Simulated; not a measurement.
Reactions of CH₃BrOSi, SMILES `O=C[SiH2]Br`.

Isolated molecules relaxed with PBE0-D4/def2-TZVP; ΔE leaves out vibrations. CCSD(T)/CBS is the MP2 limit (def2-TZVPP, def2-QZVPP) plus CCSD(T) − MP2 in def2-TZVPP, frozen cores. This one scheme is used for every species. Functionals use def2-TZVPP. Elements past krypton have def2 core potentials. For Br, Ga, Te outer-core shells are correlated without core-valence functions, which leaves a few kJ/mol of doubt a bond. Scalar relativity is left out up to krypton. Each species was taken in one conformer, which may not be the lowest.

```csv
reaction,HF/CBS(def2) (kJ/mol),PBE0-D4 (kJ/mol),ωB97M-V (kJ/mol),ωB97X-V (kJ/mol)
`O=C[SiH2]Br` + `[NH2][GaH2]` → `[NH2][GaH][SiH2]C=O` + HBr,91,62,74,72
`O=C[SiH2]Br` + H₂Te → `O=C[TeH]` + `[SiH3]Br`,-6,-21,-11,-12
`O=C[SiH2]Br` + `C#CO` → `C#CO[SiH2]Br` + `C=O`,-127,-100,-108,-108
`O=C[SiH2]Br` + `[SiH3][TeH]` → `O=C[Te][SiH3]` + `[SiH3]Br`,1,-22,-12,-11
`O=C[SiH2]Br` + `C[SiH3]` → `[SiH3]C[SiH2]Br` + `C=O`,-28,-27,-28,-27
`O=C[SiH2]Br` + `[SiH3][SiH3]` → `O=C[SiH2][SiH2][SiH3]` + HBr,105,71,83,80
```

Task: Give the CCSD(T)/CBS values in the same order. (An estimate is asked.)

Result: The calculation gave: 70, -17, -112, -18, -30, 82 kJ/mol.

Largest T1 diagnostic: 0.016, for `O=C[TeH]`.

Wall times of runs on species here (2 to 13 atoms): PBE0-D4/def2-TZVPP single point (16 runs), 0.25 to 5.5 s each; CCSD(T)/def2-QZVPP single point (6 runs), 3 to 89 s each. They ran on 2 to 4 threads of various AMD EPYC and Arm Neoverse processors (where recorded). Some hosts were shared, and the program was a development build.
